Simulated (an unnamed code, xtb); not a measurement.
C5H7N2O+: which of two isomers lies lower

We compare a, `Cc1cn(C=O)c[nH+]1`, a singlet, with b, `CC(=O)c1c[nH+]c[nH]1`, a singlet. Both are isolated ions in the gas phase, relaxed with B3LYP-D3(BJ)/def2-SVP; each stands in its lowest conformer found.

Energies in hartree; the thermal terms are from GFN2-xTB frequencies at re-optimised GFN2-xTB minima (ideal gas, soft modes damped towards free rotors, one conformer each, 298.15 K, 1 atm) and include the zero-point energy:

```
                              a           b
E, CCSD(T)/def2-SVP  −377.929292  −377.934927
    E, MP2/def2-SVP  −377.837906  −377.844398
  E, MP2/def2-TZVPP  −378.519446  −378.528149
  zero-point energy     0.116686     0.117311
       H(298 K) − E     0.125295     0.125777
       G(298 K) − E     0.084435     0.085046
```

Task: Correct the CCSD(T) difference for the basis set by the MP2 change, then work out ΔE, ΔE₀, ΔH and ΔG for a → b in kcal/mol (1 Eh = 627.51 kcal/mol) and the equilibrium ratio [b]/[a].

Result: 1. Differences b − a: CCSD(T) −0.005635, MP2 in the small set −0.006492, MP2 in the large set −0.008703 Eh.
2. ΔE = −0.005635 + (−0.008703 − (−0.006492)) = −0.007846 Eh = −4.92 kcal/mol.
3. ΔE₀ = ΔE + ΔZPE = −0.007846 + (+0.000625) Eh = −4.53 kcal/mol.
4. ΔH = ΔE + (+0.000482) Eh = −4.62 kcal/mol.
5. ΔG = ΔE + (+0.000611) Eh = −4.54 kcal/mol, so ΔS = (ΔH − ΔG)/T = −1.1 J/(mol K).
6. kT = 0.9442 mEh, so K = [b]/[a] = exp(−ΔG/kT) = exp(+7.66) ≈ 2.1 × 10^3.

Structure b is favoured at this temperature. An error of 1 kcal/mol in ΔG would change K by a factor of 5.4. GFN2-xTB, HF/STO-3G gave ΔE the other sign. Mirror images and further conformers aren't counted.

As drawn, b has 1 C–C, 1 N–H in place of 1 C–N, 1 C–H.

Other levels gave ΔE = +1.9 (GFN2-xTB); +2.6 (HF/STO-3G, GFN2-xTB geometries); −5.7 (r2SCAN-D4/def2-SVP, GFN2-xTB geometries); −4.8 (B3LYP-D3(BJ)/def2-SVP); −3.4 (HF/def2-SVP); −4.1 (MP2/def2-SVP); −3.5 (CCSD(T)/def2-SVP) kcal/mol. The correlated steps freeze 8 core orbitals. Programs: unnamed code, xtb 6.7.1.

Wall times with 15 atoms in the input: unnamed code (10 runs), 0.16 to 32 s each. They ran on 4 threads of Arm Neoverse V2. The hosts were shared, and the unnamed code was a development build.
